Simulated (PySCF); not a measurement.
The aim was a calculation of Cl₃Ti (SMILES [Cl][Ti]([Cl])[Cl]), doublet, geometry from GFN2-xTB (such geometries of metal compounds can be far from the true shape) with HF/6-31G, IEF-PCM(water) (PySCF).

PySCF was given this input:
```python
from pyscf import gto, scf, solvent

mol = gto.Mole()
mol.atom = '''
    Ti   -0.073982   -0.256954   -0.181981
    Cl    2.028712   -0.137516   -0.382595
    Cl   -0.770266   -0.829270    1.732040
    Cl   -1.162704    1.299315   -1.113940
'''
mol.basis = '6-31g'
mol.charge = 0
mol.spin = 1
mol.verbose = 4
mol.build()

mf = scf.UHF(mol)
mf = mf.PCM()
mf.with_solvent.method = 'IEFPCM-SMD'
mf.with_solvent.eps = 78.3553
mf.kernel()
```

The log (banner, timings and long lists left out):

```
[INPUT]  3 Cl    -0.770266000000  -0.829270000000   1.732040000000 AA   -1.455591783064  -1.567093183318   3.273081236792 Bohr   0.0
[INPUT]  4 Cl    -1.162704000000   1.299315000000  -1.113940000000 AA   -2.197192123936   2.455349499539  -2.105041519198 Bohr   0.0

nuclear repulsion = 408.96014567143
number of shells = 32
number of NR pGTOs = 228
number of NR cGTOs = 66
basis = 6-31g
ecp = {}

******** <class 'pyscf.solvent._attach_solvent.PCMUHF'> ********
method = PCMUHF
initial guess = minao
damping factor = 0
level_shift factor = 0
DIIS = <class 'pyscf.scf.diis.CDIIS'>
diis_start_cycle = 1
diis_space = 8
diis_damp = 0
SCF conv_tol = 1e-09
SCF conv_tol_grad = None
SCF max_cycles = 50
direct_scf = True
direct_scf_tol = 1e-13
number electrons alpha = 37  beta = 36
******** <class 'pyscf.solvent.pcm.PCM'> (In testing) ********

WARN: PCM is an experimental feature. It is still in testing.
Features and APIs may be changed in the future.

lebedev_order = 29 (302 grids per sphere)
eps = 78.3553
frozen = False
Set gradient conv threshold to 3.16228e-05
Traceback (most recent call last):
  File "input.py", line 20, in <module>
  File "<string>", line 2, in kernel
  File "site-packages/pyscf/scf/hf.py", line 2099, in scf
  File "site-packages/pyscf/scf/hf.py", line 132, in kernel
  File "site-packages/pyscf/solvent/_attach_solvent.py", line 88, in get_veff
  File "site-packages/pyscf/solvent/ddcosmo.py", line 764, in kernel
  File "site-packages/pyscf/solvent/pcm.py", line 470, in _get_vind
  File "site-packages/pyscf/solvent/pcm.py", line 445, in build
RuntimeError: Unknown implicit solvent model: IEFPCM-SMD
```

### Question
Find the mistake and give the fix.

### Answer
The model's name is misspelt. The program stops before any SCF cycle: `RuntimeError: Unknown implicit solvent model: IEFPCM-SMD`. Mend: 'IEF-PCM'.
```diff
 mf = mf.PCM()
-mf.with_solvent.method = 'IEFPCM-SMD'
+mf.with_solvent.method = 'IEF-PCM'
 mf.with_solvent.eps = 78.3553
```
The mended run converges to -2226.96260 Eh.
